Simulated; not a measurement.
A set of 12 reactions (ligand exchange), with CCSD(T)/CBS values in kJ/mol:

```
                                                                                      reaction      ΔE
                          `C=C[SiH2][GeH3]` + `[GeH3][SeH]` → `[GeH3][Se][GeH3]` + `C=C[SiH3]`   -45.4
                                    `CC(C)(C)[NH][InH2]` + `OBF` → `FB[O][InH2]` + `CC(C)(C)N`   -38.4
                                    `F[SiH2][SeH]` + `F[SiH](F)S` → `F[SiH2]S[SiH](F)F` + H₂Se    -2.0
                                         `CC(=N)[SiH3]` + `CS[Si]O` → `CS[Si]O[SiH3]` + `CC=N`  -103.9
                                          `O[SiH2]O[SiH](O)O` + HI → `O[SiH2]I` + `O[SiH](O)O`    37.7
                                       `FC[SiH3]` + `CO[SiH](N)O` → `CO[SiH](N)O[SiH3]` + `CF`  -129.4
                                   `BCC=O` + `O[SiH]([SiH3])Cl` → `BO[SiH]([SiH3])Cl` + `CC=O`  -126.6
                                                            `NB(Cl)Cl` + H₂S → `NB(S)Cl` + HCl    22.8
                                               `C#C[BH][ZnH]` + `NCF` → `FC[NH][ZnH]` + `BC#C`   -38.3
                                    `[CH3][In]([NH2])[Cl]` + H₂S → `[CH3][In]([SH])[Cl]` + NH₃   -80.7
                                      `N[SiH2]N[SiH](N)O` + CH₃OH → `CO[SiH](N)O` + `N[SiH2]N`   -25.6
`[SiH3][CH2][AlH][TeH]` + `[OH][Ga]([OH])[Br]` → `[OH][Ga]([Br])[O][SiH3]` + `[CH3][AlH][TeH]`   -86.6
```

Gas-phase electronic energies from the program, PBE0-D4/def2-TZVP geometries. CCSD(T)/CBS is the MP2 limit (def2-TZVPP, def2-QZVPP) plus CCSD(T) − MP2 in def2-TZVPP, frozen cores. This one scheme is used for every species. DFT in def2-TZVPP. B3LYP here is the variant with VWN-RPA as its local correlation; programs differ in this. def2 core potentials past Kr. For Br, Ga, Ge, I, In, Se, Te outer-core shells are correlated without core-valence functions, which leaves a few kJ/mol of doubt a bond. Scalar relativity is left out up to krypton. Each species was taken in one conformer, which may not be the lowest.

Question: Give the mean, mean absolute and largest difference (level minus CCSD(T)/CBS, kJ/mol) for: PBE-D4, r2SCAN-D4, PBE0-D4, B3LYP-D4, ωB97X-V, ωB97M-V, PBE, r2SCAN, PBE0, HF/def2-TZVPP, SCS-MP2/def2-TZVPP, CCSD/def2-TZVPP, HF/CBS(def2), CCSD/CBS(def2). (Best estimate.)

Answer: Computed: 
```json
{"level": "PBE-D4", "mean": "5.7", "mean absolute": "9.1", "largest": "17.7"}
{"level": "r2SCAN-D4", "mean": "0.7", "mean absolute": "3.5", "largest": "-6.3"}
{"level": "PBE0-D4", "mean": "3.1", "mean absolute": "6.2", "largest": "13.0"}
{"level": "B3LYP-D4", "mean": "-0.5", "mean absolute": "2.9", "largest": "5.5"}
{"level": "ωB97X-V", "mean": "0.3", "mean absolute": "2.1", "largest": "-6.6"}
{"level": "ωB97M-V", "mean": "0.7", "mean absolute": "2.3", "largest": "5.3"}
{"level": "PBE", "mean": "5.5", "mean absolute": "9.3", "largest": "21.9"}
{"level": "r2SCAN", "mean": "0.6", "mean absolute": "3.9", "largest": "-7.8"}
{"level": "PBE0", "mean": "3.0", "mean absolute": "6.8", "largest": "13.5"}
{"level": "HF/def2-TZVPP", "mean": "-9.5", "mean absolute": "12.9", "largest": "-26.9"}
{"level": "SCS-MP2/def2-TZVPP", "mean": "-2.9", "mean absolute": "4.3", "largest": "-7.3"}
{"level": "CCSD/def2-TZVPP", "mean": "-0.6", "mean absolute": "2.7", "largest": "9.2"}
{"level": "HF/CBS(def2)", "mean": "-10.2", "mean absolute": "13.9", "largest": "-28.6"}
{"level": "CCSD/CBS(def2)", "mean": "-1.1", "mean absolute": "1.7", "largest": "-3.8"}
```

The largest T1 diagnostic in the set is 0.016, for `C#C[BH][ZnH]` (customary mark 0.02).

CCSD(T)/CBS is a level of theory with its own doubt, and the functionals carry their triple-zeta basis error, so these figures describe this set and don't rank the functionals.

Wall-clock times of runs on species here (2 to 18 atoms): PBE-D4/def2-TZVPP single point (46 runs), 0.2 to 16 s each on 2 to 4 threads, plus one NVIDIA H100 GPU for 4 of the runs; r2SCAN-D4/def2-TZVPP single point (46 runs), 0.45 to 20 s each on 2 to 4 threads, plus one NVIDIA H100 GPU for 4 of the runs; B97M-V/def2-TZVPP single point (38 runs), 0.55 to 24 s each on 2 to 4 threads, plus one NVIDIA H100 GPU for one of the runs; CCSD(T)/def2-QZVPP single point (11 runs), 0.95 to 87 s each on 2 threads, plus one NVIDIA H100 GPU for 3 of the runs; CCSD(T)/def2-TZVPP single point (44 runs), 0.25 s to 10 min each on 2 to 4 threads, plus one NVIDIA H100 GPU for 9 of the runs; PBE0-D4/def2-TZVP vibrational analysis (36 runs), 1.5 s to 5.1 min each on 2 to 4 threads, plus one NVIDIA H100 GPU for one of the runs. They ran on various AMD EPYC, Arm Neoverse and Intel Xeon processors (where recorded). Some hosts and some GPUs were shared, and the program was a development build.
